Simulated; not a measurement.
The numbers below are computed, except where a source is named.
Species: the lithium ion Li2+. Configuration: 1s0.5 2p0.5 (fractional occupations, a model configuration). Level of theory: non-relativistic Kohn-Sham, Wu-Cohen GGA, spin-unpolarised, spherical densities, point nucleus; without spin polarisation the odd electron is poorly described (a radial shooting solver on a logarithmic mesh with Libxc functionals).

Normalised radial functions P(r) = r R(r), r in bohr:

r,1s,2p
0.03261,0.3125,0.0027
0.03951,0.3708,0.0040
0.0475,0.4350,0.0057
0.05755,0.5112,0.0082
0.06973,0.5969,0.0118
0.08449,0.6915,0.0170
0.1016,0.7892,0.0239
0.1231,0.8957,0.0340
0.1491,1.0025,0.0480
0.1792,1.0994,0.0662
0.2172,1.1868,0.0918
0.2631,1.2503,0.1259
0.3188,1.2787,0.1700
0.3832,1.2636,0.2233
0.4643,1.1966,0.2908
0.5626,1.0759,0.3698
0.6763,0.9166,0.4533
0.8195,0.7211,0.5428
0.9929,0.5190,0.6254
1.203,0.3362,0.6890
1.446,0.1971,0.7184
1.752,0.0973,0.7011
2.123,0.0398,0.6261
2.552,0.0136,0.5088
3.092,0.0034,0.3647
3.747,0.0006,0.2264
4.54,0.0001,0.1172
5.457,0.0000,0.0507
6.612,0.0000,0.0164

1s: eigenvalue -110.13 eV, 0 radial nodes, <r> = 0.497 bohr, 90 % of the charge inside 0.884 bohr. 2p: eigenvalue -21.117 eV, 0 radial nodes, <r> = 1.87 bohr, 90 % of the charge inside 3.00 bohr.

The calculation behind this took 0.02 s of wall time on one thread (processor not recorded).
